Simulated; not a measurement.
Consider the ligand exchange at a Ge–C bond: `[CH3][GeH2][C](=O)O` + HI → `[CH3][GeH2][I]` + `O=CO`.

Isolated molecules relaxed with PBE0-D4/def2-TZVP; ΔE leaves out vibrations. CCSD(T)/CBS is the MP2 limit (def2-TZVPP, def2-QZVPP) plus CCSD(T) − MP2 in def2-TZVPP, frozen cores. This one scheme is used for every species. Functionals use def2-TZVPP. def2 core potentials past Kr. For Ge, I outer-core shells are correlated without core-valence functions, which leaves a few kJ/mol of doubt a bond. Scalar relativity is left out up to krypton. Each species was taken in one conformer, which may not be the lowest.

`[CH3][GeH2][C](=O)O`:

```xyz
11

C     0.743   -0.518    1.432
Ge   -0.644    0.488    0.509
C    -0.383    0.402   -1.473
O    -0.829    1.189   -2.261
O     0.347   -0.666   -1.852
H     0.745   -1.551    1.082
H     1.721   -0.080    1.234
H     0.565   -0.509    2.508
H    -0.631    1.980    0.868
H    -2.040   -0.095    0.776
H     0.406   -0.639   -2.822
```

HI:

Cartesian coordinates in Å:
```
I -0.015 -0.792 -0.141
H 0.015 0.792 0.141
```

`[CH3][GeH2][I]`:

Z-matrix (Å, degrees):
```
C
Ge 1 1.943
H 1 1.090 2 109.9
H 1 1.090 2 109.9 3 120.0
H 1 1.092 2 109.6 3 -120.0
I 2 2.525 1 108.3 3 -60.0
H 2 1.536 1 112.4 3 57.3
H 2 1.536 1 112.4 3 -177.3
```

`O=CO`:

```xyz
5

O    -0.511   -0.472    1.140
C     0.263   -0.113    0.304
O    -0.070    0.357   -0.900
H     1.356   -0.119    0.412
H    -1.038    0.347   -0.956
```

(1) Is it downhill or uphill in electronic energy at CCSD(T)/CBS, and by how much? (Estimate.)

(2) What do these levels give: ωB97M-V, PBE, r2SCAN, PBE0, SCS-MP2/def2-TZVPP, MP2/CBS(def2)? (An estimate is asked.)

Largest T1 diagnostic among the species: 0.016.

Answers

(1) The calculation gave: Downhill: ΔE = -26.1 kcal/mol.

(2) The program gave: ωB97M-V -25.3, PBE -24.9, r2SCAN -25.8, PBE0 -26.7, SCS-MP2/def2-TZVPP -26.1, MP2/CBS(def2) -28.3 kcal/mol.

In def2-TZVPP, CCSD(T) changes the Hartree–Fock value by +6.0 kcal/mol (the triples alone add +0.6 kcal/mol) and MP2 changes it by +3.7 kcal/mol. From PBE to PBE0 (25 % exact exchange), in def2-TZVPP and without D4, ΔE moves by −1.8 kcal/mol.

Wall-clock times of runs on species here (2 to 11 atoms): PBE0-D4/def2-TZVPP single point (4 runs), 0.35 to 4 s each on 2 to 4 threads; B97M-V/def2-TZVPP single point (3 runs), 0.9 to 3.7 s each on 2 to 4 threads; PBE0-D4/def2-TZVP relaxation (4 runs), 2 to 31 s each on 2 to 4 threads; CCSD(T)/def2-TZVPP single point (4 runs), 0.8 s to 5.6 min each on 2 to 4 threads; PBE0-D4/def2-TZVP vibrational analysis (3 runs), 3.6 to 53 s each on 2 to 4 threads; CCSD(T)/def2-QZVPP single point (2 runs), 2.6 s to 8 min each on 2 threads. They ran on various AMD EPYC, Arm Neoverse and Intel Xeon processors (where recorded). Some hosts were shared, so the times are rough. The program was a development build.
